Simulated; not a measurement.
Cf, configuration [Rn] 5f10 7s2. Method: Dirac Kohn-Sham, PBEsol, spin-unpolarised, spherical densities, finite nucleus; open shells fill j = l - 1/2 first; Fermi nuclear charge, rms radius 5.84 fm (estimated from 0.836 A^(1/3) + 0.57 fm); computed with a radial shooting solver on a logarithmic mesh with Libxc functionals.

Radial electron density D(r) = 4 pi r^2 rho(r):

| r (bohr) | D(r) (e/bohr) |
|---|---|
| 0.001393 | 48.10 |
| 0.001648 | 57.98 |
| 0.001934 | 68.64 |
| 0.002288 | 81.08 |
| 0.002706 | 94.55 |
| 0.003201 | 108.6 |
| 0.003787 | 122.6 |
| 0.004444 | 135.0 |
| 0.005257 | 146.1 |
| 0.006219 | 154.0 |
| 0.007356 | 157.8 |
| 0.008633 | 157.2 |
| 0.01021 | 152.7 |
| 0.01208 | 145.8 |
| 0.01429 | 139.4 |
| 0.0169 | 137.3 |
| 0.01984 | 141.9 |
| 0.02347 | 154.4 |
| 0.02776 | 171.7 |
| 0.03284 | 187.0 |
| 0.03884 | 192.6 |
| 0.04558 | 185.6 |
| 0.05392 | 169.7 |
| 0.06379 | 157.6 |
| 0.07546 | 160.6 |
| 0.08926 | 177.1 |
| 0.1047 | 189.5 |
| 0.1239 | 180.9 |
| 0.1466 | 151.4 |
| 0.1734 | 125.6 |
| 0.2051 | 124.4 |
| 0.2407 | 137.6 |
| 0.2847 | 137.6 |
| 0.3368 | 110.7 |
| 0.3984 | 75.02 |
| 0.4713 | 53.76 |
| 0.5531 | 48.71 |
| 0.6543 | 46.38 |
| 0.774 | 39.12 |
| 0.9156 | 29.46 |
| 1.083 | 21.60 |
| 1.271 | 16.19 |
| 1.503 | 11.49 |
| 1.779 | 7.386 |
| 2.104 | 4.269 |
| 2.469 | 2.419 |
| 2.921 | 1.412 |
| 3.455 | 0.9260 |
| 4.087 | 0.6289 |
| 4.835 | 0.3875 |
| 5.673 | 0.2051 |
| 6.711 | 0.08432 |
| 7.939 | 0.02710 |
| 9.391 | 0.006536 |
| 11.11 | 0.001123 |
| 13.04 | 0.0001467 |

D(r) has 4 maxima, at r = 0.00778, 0.0382, 0.108, 0.263 bohr, and minima at 0.0165, 0.0675, 0.189 bohr, inside which lie 2.11, 10.81, 30.25 electrons.

Cost: the calculation behind this took 0.24 s of wall time on one thread of Arm Neoverse V1. The host was shared, so the time is rough.
